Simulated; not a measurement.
**Nudged elastic band run: AlClH6O2Si**

input.yaml

```yaml
crystal:
  periodic: [false, false, false]
  atoms:
    - { symbol: Al, position_ang: [-0.686062, -0.098657, -1.115023] }
    - { symbol: Cl, position_ang: [-0.403929, -1.927894, -2.126987] }
    - { symbol: O, position_ang: [-0.384212, 1.381442, -1.884777] }
    - { symbol: O, position_ang: [-1.628218, -0.051313, 0.310583] }
    - { symbol: H, position_ang: [1.001566, -0.201802, -0.079321] }
    - { symbol: Si, position_ang: [1.007862, 0.013904, 1.429008] }
    - { symbol: H, position_ang: [0.000584, 1.473038, -2.757257] }
    - { symbol: H, position_ang: [-2.143083, -0.787489, 0.644251] }
    - { symbol: H, position_ang: [2.46995, 0.057029, 1.732219] }
    - { symbol: H, position_ang: [0.393085, -1.169291, 2.08437] }
    - { symbol: H, position_ang: [0.372456, 1.311132, 1.762833] }
basis:
  gaussian: { orbitals: def2-SVP }
hamiltonian:
  xc: pbe0
  dispersion: d4
neb:
  order_check: false
  images: 5
  f_tol: 0.05
  max_iterations: 60
  final_atoms:
    - { symbol: Al, position_ang: [0.05933709, -0.17583933, -0.56854563] }
    - { symbol: Cl, position_ang: [0.41498067, -2.02516197, -1.60530028] }
    - { symbol: O, position_ang: [-0.53159629, 1.12845281, -1.54926116] }
    - { symbol: O, position_ang: [-1.85409387, -0.51826865, -0.18193797] }
    - { symbol: H, position_ang: [-2.10580219, -1.3653575, -0.58207288] }
    - { symbol: Si, position_ang: [1.33858951, 0.18678475, 1.46944305] }
    - { symbol: H, position_ang: [-0.02978185, 1.78876983, -2.02748901] }
    - { symbol: H, position_ang: [-2.20256585, 0.18493804, -0.76496845] }
    - { symbol: H, position_ang: [2.80678505, 0.30758826, 1.18643795] }
    - { symbol: H, position_ang: [1.17382453, -0.9500685, 2.43413575] }
    - { symbol: H, position_ang: [0.9303222, 1.43826125, 2.18945763] }
  initial_path:
    images:
      - { positions_ang: [[-0.686062, -0.098657, -1.115023], [-0.403929, -1.927894, -2.126987], [-0.384212, 1.381442, -1.884777], [-1.628218, -0.051313, 0.310583], [1.001566, -0.201802, -0.079321], [1.007862, 0.013904, 1.429008], [0.000584, 1.473038, -2.757257], [-2.143083, -0.787489, 0.644251], [2.46995, 0.057029, 1.732219], [0.393085, -1.169291, 2.08437], [0.372456, 1.311132, 1.762833]] }
      - { positions_ang: [[-0.69436827, -0.03663105, -0.99954179], [-0.14210994, -1.9924618, -1.9515036], [-0.34135253, 1.3614967, -1.83678062], [-1.79324114, -0.11514858, 0.20335116], [0.86144451, -0.45685995, -0.1472794], [1.03336625, -0.00082096, 1.37259422], [0.01822929, 1.62899656, -2.63295771], [-2.42558039, -0.66892363, 0.53391367], [2.48744047, 0.10585873, 1.52090807], [0.57022925, -1.11199346, 2.17254692], [0.42594152, 1.28658645, 1.76464809]] }
      - { positions_ang: [[-0.70267454, 0.0253949, -0.88406058], [0.11970911, -2.05702959, -1.77602021], [-0.29849306, 1.3415514, -1.78878425], [-1.95826428, -0.17898417, 0.09611932], [0.72132302, -0.71191791, -0.2152378], [1.0588705, -0.01554592, 1.31618045], [0.03587458, 1.78495511, -2.50865842], [-2.70807779, -0.55035826, 0.42357634], [2.50493094, 0.15468845, 1.30959714], [0.7473735, -1.05469592, 2.26072383], [0.47942703, 1.2620409, 1.76646318]] }
      - { positions_ang: [[-0.71098081, 0.08742085, -0.76857936], [0.38152817, -2.12159739, -1.60053681], [-0.25563359, 1.3216061, -1.74078787], [-2.12328742, -0.24281975, -0.01111253], [0.58120152, -0.96697586, -0.28319621], [1.08437475, -0.03027089, 1.25976667], [0.05351987, 1.94091367, -2.38435914], [-2.99057518, -0.43179289, 0.31323902], [2.5224214, 0.20351818, 1.09828621], [0.92451775, -0.99739838, 2.34890075], [0.53291255, 1.23749535, 1.76827827]] }
      - { positions_ang: [[-0.45420818, -0.00033254, -0.70190145], [0.392679, -2.08945225, -1.60212463], [-0.34762116, 1.25722167, -1.67694563], [-2.03355623, -0.33463605, -0.06805434], [-0.31446638, -1.09976974, -0.38282176], [1.169113, 0.04208099, 1.3296588], [0.02575263, 1.89019905, -2.26540243], [-2.72790541, -0.22621591, -0.04616347], [2.61720929, 0.23820821, 1.12767012], [1.00762001, -0.98162175, 2.37731242], [0.66538243, 1.30441732, 1.90867139]] }
      - { positions_ang: [[-0.19743554, -0.08808594, -0.63522354], [0.40382984, -2.05730711, -1.60371246], [-0.43960872, 1.19283724, -1.6131034], [-1.94382505, -0.42645235, -0.12499616], [-1.21013428, -1.23256362, -0.48244732], [1.25385125, 0.11443287, 1.39955092], [-0.00201461, 1.83948444, -2.14644572], [-2.46523563, -0.02063893, -0.40556596], [2.71199717, 0.27289823, 1.15705404], [1.09072227, -0.96584512, 2.40572408], [0.79785231, 1.37133929, 2.04906451]] }
      - { positions_ang: [[0.05933709, -0.17583933, -0.56854563], [0.41498067, -2.02516197, -1.60530028], [-0.53159629, 1.12845281, -1.54926116], [-1.85409387, -0.51826865, -0.18193797], [-2.10580219, -1.3653575, -0.58207288], [1.33858951, 0.18678475, 1.46944305], [-0.02978185, 1.78876983, -2.02748901], [-2.20256585, 0.18493804, -0.76496845], [2.80678505, 0.30758826, 1.18643795], [1.17382453, -0.9500685, 2.43413575], [0.9303222, 1.43826125, 2.18945763]] }
```

Run as:

```bash
$ dft run input.yaml --threads 2 --pin off --max-ram 3072MiB --backend cpu --events-out ev --progress --plain --runs-dir out
```

Output, in part (warnings, iteration lines, the closing report on the highest movable image, with atoms numbered from 0):

```
NEB end point (image 0): max|allowed force component| = 2.903e-2 eV/Å (the criterion of neb.relax_end_points is 1.000e-2)
NEB end point (image 6): max|allowed force component| = 1.657e-2 eV/Å (the criterion of neb.relax_end_points is 1.000e-2)
NEB iter   1: max|band force component| = 3.849e1 eV/Å  barrier→ = 10.4846 eV  barrier← = 10.3777 eV  Δτ_max = 0.2000 Å  (171 SCF iters)
NEB iter   2: max|band force component| = 8.837e0 eV/Å  barrier→ = 4.8703 eV  barrier← = 4.7634 eV  Δτ_max = 0.2000 Å  (143 SCF iters)
NEB iter   3: max|band force component| = 4.659e0 eV/Å  barrier→ = 3.4004 eV  barrier← = 3.2934 eV  Δτ_max = 0.2000 Å  (139 SCF iters)
NEB iter   4: max|band force component| = 2.796e0 eV/Å  barrier→ = 2.5063 eV  barrier← = 2.3994 eV  Δτ_max = 0.1940 Å  (133 SCF iters)
NEB iter   5: max|band force component| = 1.734e0 eV/Å  barrier→ = 2.4028 eV  barrier← = 2.2959 eV  Δτ_max = 0.1870 Å  (126 SCF iters)
NEB iter   6: max|band force component| = 1.781e0 eV/Å  barrier→ = 2.2162 eV  barrier← = 2.1093 eV  Δτ_max = 0.0911 Å  (128 SCF iters)
NEB iter   7: max|band force component| = 1.513e0 eV/Å  barrier→ = 2.1111 eV  barrier← = 2.0042 eV  Δτ_max = 0.0918 Å  (125 SCF iters)
NEB iter   8: max|band force component| = 6.505e-1 eV/Å  barrier→ = 2.0273 eV  barrier← = 1.9203 eV  Δτ_max = 0.1854 Å  (124 SCF iters)
NEB iter   9: max|band force component| = 9.100e-1 eV/Å  barrier→ = 1.8865 eV  barrier← = 1.7796 eV  Δτ_max = 0.0912 Å  (127 SCF iters)
NEB iter  10: max|band force component| = 6.579e-1 eV/Å  barrier→ = 1.9061 eV  barrier← = 1.7991 eV  Δτ_max = 0.0940 Å  (128 SCF iters)
NEB iter  11: max|band force component| = 7.524e-1 eV/Å  barrier→ = 1.8932 eV  barrier← = 1.7862 eV  Δτ_max = 0.0465 Å  (131 SCF iters)
NEB iter  12: max|band force component| = 8.087e-1 eV/Å  barrier→ = 1.7425 eV  barrier← = 1.6355 eV  Δτ_max = 0.0229 Å  (123 SCF iters)
NEB iter  13: max|band force component| = 5.199e-1 eV/Å  barrier→ = 1.6584 eV  barrier← = 1.5514 eV  Δτ_max = 0.0462 Å  (124 SCF iters)
NEB iter  14: max|band force component| = 1.775e0 eV/Å  barrier→ = 1.5694 eV  barrier← = 1.4625 eV  CI = image 3  Δτ_max = 0.0912 Å  (123 SCF iters)
NEB iter  15: max|band force component| = 1.673e0 eV/Å  barrier→ = 1.6964 eV  barrier← = 1.5895 eV  CI = image 3  Δτ_max = 0.1764 Å  (127 SCF iters)
NEB iter  16: max|band force component| = 1.032e0 eV/Å  barrier→ = 1.8564 eV  barrier← = 1.7494 eV  CI = image 3  Δτ_max = 0.1967 Å  (123 SCF iters)
NEB iter  17: max|band force component| = 5.860e-1 eV/Å  barrier→ = 1.9067 eV  barrier← = 1.7998 eV  CI = image 3  Δτ_max = 0.2000 Å  (122 SCF iters)
NEB iter  18: max|band force component| = 3.943e-1 eV/Å  barrier→ = 1.8800 eV  barrier← = 1.7731 eV  CI = image 3  Δτ_max = 0.1996 Å  (131 SCF iters)
NEB iter  19: max|band force component| = 4.670e-1 eV/Å  barrier→ = 1.9173 eV  barrier← = 1.8104 eV  CI = image 3  Δτ_max = 0.1019 Å  (128 SCF iters)
NEB iter  20: max|band force component| = 3.138e-1 eV/Å  barrier→ = 1.9234 eV  barrier← = 1.8164 eV  CI = image 3  Δτ_max = 0.0983 Å  (134 SCF iters)
NEB iter  21: max|band force component| = 2.625e-1 eV/Å  barrier→ = 1.9066 eV  barrier← = 1.7996 eV  CI = image 3  Δτ_max = 0.0720 Å  (129 SCF iters)
NEB iter  22: max|band force component| = 1.950e-1 eV/Å  barrier→ = 1.9002 eV  barrier← = 1.7933 eV  CI = image 3  Δτ_max = 0.1027 Å  (124 SCF iters)
NEB iter  23: max|band force component| = 4.039e-1 eV/Å  barrier→ = 1.9002 eV  barrier← = 1.7932 eV  CI = image 3  Δτ_max = 0.0506 Å  (124 SCF iters)
NEB iter  24: max|band force component| = 9.631e-2 eV/Å  barrier→ = 1.8985 eV  barrier← = 1.7916 eV  CI = image 3  Δτ_max = 0.0730 Å  (122 SCF iters)
NEB iter  25: max|band force component| = 1.342e-1 eV/Å  barrier→ = 1.8964 eV  barrier← = 1.7895 eV  CI = image 3  Δτ_max = 0.0362 Å  (129 SCF iters)
NEB iter  26: max|band force component| = 7.625e-2 eV/Å  barrier→ = 1.8945 eV  barrier← = 1.7875 eV  CI = image 3  Δτ_max = 0.0365 Å  (118 SCF iters)
NEB iter  27: max|band force component| = 7.117e-2 eV/Å  barrier→ = 1.8929 eV  barrier← = 1.7860 eV  CI = image 3  Δτ_max = 0.0364 Å  (121 SCF iters)
NEB iter  28: max|band force component| = 5.116e-2 eV/Å  barrier→ = 1.8916 eV  barrier← = 1.7847 eV  CI = image 3  Δτ_max = 0.0364 Å  (123 SCF iters)
NEB iter  29: max|band force component| = 5.336e-2 eV/Å  barrier→ = 1.8907 eV  barrier← = 1.7837 eV  CI = image 3  Δτ_max = 0.0181 Å  (120 SCF iters)
NEB iter  30: max|band force component| = 4.380e-2 eV/Å  barrier→ = 1.8900 eV  barrier← = 1.7831 eV  CI = image 3  Δτ_max = 0.0181 Å  (125 SCF iters)
NEB iter  31: max|band force component| = 4.330e-2 eV/Å  barrier→ = 1.8895 eV  barrier← = 1.7826 eV  CI = image 3  Δτ_max = 0.0000 Å  (152 SCF iters)
Total energy: -31165.11802277 eV, -1145.2969628610 hartree
Atom 0 at    -0.670081     0.063667    -0.585978 Å, force     0.002194     0.001927    -0.004855 eV/Å
Atom 1 at     0.242242    -2.039833    -1.393577 Å, force    -0.000166    -0.001795    -0.002520 eV/Å
Atom 2 at    -0.495048     1.259308    -1.779034 Å, force    -0.002341     0.009752     0.005254 eV/Å
Atom 3 at    -2.179098    -0.310925     0.093345 Å, force    -0.001911     0.001804     0.012317 eV/Å
Atom 4 at     0.650896    -1.286810    -0.213342 Å, force     0.000839    -0.003013     0.001048 eV/Å
Atom 5 at     1.073139     0.087614     1.261638 Å, force    -0.005167     0.005964     0.001987 eV/Å
Atom 6 at     0.300211     1.593988    -2.192091 Å, force     0.001255    -0.007135    -0.005205 eV/Å
Atom 7 at    -3.024463    -0.011726    -0.244112 Å, force     0.001823    -0.002728    -0.009577 eV/Å
Atom 8 at     2.408773     0.603560     0.826484 Å, force    -0.001556     0.001186    -0.001587 eV/Å
Atom 9 at     1.292121    -1.103948     2.139935 Å, force     0.002169    -0.002262     0.001693 eV/Å
Atom 10 at     0.401306     1.145205     2.086633 Å, force     0.002862    -0.003699     0.001446 eV/Å
Dipole moment:     0.176244     0.088408    -0.175118 e Å
```

The run converged. The band force fell under the threshold earlier too, but the program's further tests of the path sent the band on. Neighbouring images differ by up to 1.8 eV, so the band resolves the path poorly. A vibrational analysis at the climbing image gives one clearly imaginary mode, 544i cm⁻¹: a first-order saddle point. The orbitals stay closed-shell, which can raise the energy where a bond breaks towards radicals; this wasn't checked here.

Final band (atoms are numbered from 1 in the order of the input):

| image | path coordinate (Å) | energy (eV) | H5–Si6 (Å) | O4–H5 (Å) |
| --- | --- | --- | --- | --- |
| 0 | 0.00 | 0.00 | 1.52 | 2.66 |
| 1 | 1.45 | 0.02 | 1.52 | 2.73 |
| 2 | 2.91 | 0.07 | 1.52 | 2.69 |
| 3 | 4.36 | 1.89 | 2.06 | 3.01 |
| 4 | 5.97 | 1.45 | 3.39 | 3.08 |
| 5 | 7.59 | 1.05 | 3.52 | 1.23 |
| 6 | 9.20 | 0.11 | 4.30 | 0.97 |

Run time: 5.8 min on 2 threads of Intel(R) Xeon(R) Platinum 8488C (Sapphire Rapids), with other jobs on the host, peak memory 0.29 GiB.
